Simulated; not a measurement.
`[F][Zn][Cl]` + CH₃OH → `C[O][Zn][Cl]` + H–F at 700 K and 1 bar (ligand exchange at a Zn–F bond).

Isolated molecules relaxed with PBE0-D4/def2-TZVP; ΔE leaves out vibrations. CBS: MP2 limit from def2 TZ/QZ plus the TZ coupled-cluster correction, frozen cores. This one scheme is used for every species. Scalar relativity is left out up to krypton. Each species was taken in one conformer, which may not be the lowest.

```csv
species,CCSD(T)/CBS energy (Eh),H − E (kJ/mol),S (J/(mol·K))
`[F][Zn][Cl]`,-2338.03728,45.0,320.3
CH₃OH,-115.61712,170.8,288.5
`C[O][Zn][Cl]`,-2353.24457,168.7,415.2
H–F,-100.39570,45.2,198.5
```

H − E and S are ideal-gas, rigid-rotor, harmonic terms from PBE0-D4/def2-TZVP, for one conformer and one mirror image of each species. 1 Eh = 2625.50 kJ/mol, R = 8.31446 J/(mol·K).

By hand: ΔE, ΔH, ΔS and ΔG.

ΔE = (-2353.24457) + (-100.39570) − (-2338.03728) − (-115.61712) = 0.01413 Eh = 37.1 kJ/mol. Δ(H − E) = 168.7 + 45.2 − 45.0 − 170.8 = -1.9, so ΔH = 35.2 kJ/mol. ΔS = 415.2 + 198.5 − 320.3 − 288.5 = 4.9 J/(mol·K). ΔG = 35.2 − 700 × (4.9)/1000 = 31.8 kJ/mol.

By hand: the equilibrium constant, and the temperature at which ΔG would vanish if ΔH and ΔS stayed fixed.

log₁₀ K = −ΔG/(RT ln 10) = -2.4. ΔG = 0 at ΔH/ΔS = 7184 K, far beyond where these terms or the molecules hold.

The number of gas molecules stays the same, so ΔS is small and ΔH decides. A doubt of 5 kJ/mol in ΔE shifts log₁₀ K by 0.4 here. Other conformers and mirror images would add mixing entropy, several J/(mol·K) or more a flexible species. These are equilibria of isolated gas molecules and say nothing of rates. Largest T1 diagnostic: 0.016 (customary marks: 0.02 for closed shells, 0.045 for open ones).

Wall times of runs on species here (2 to 7 atoms): PBE0-D4/def2-TZVP relaxation (4 runs), 0.76 to 25 s each; PBE0-D4/def2-TZVP vibrational analysis (4 runs), 1.2 to 68 s each. They ran on 2 to 4 threads of AMD EPYC 7R43 or Arm Neoverse V1 (where recorded). Some hosts were shared, and the program was a development build.
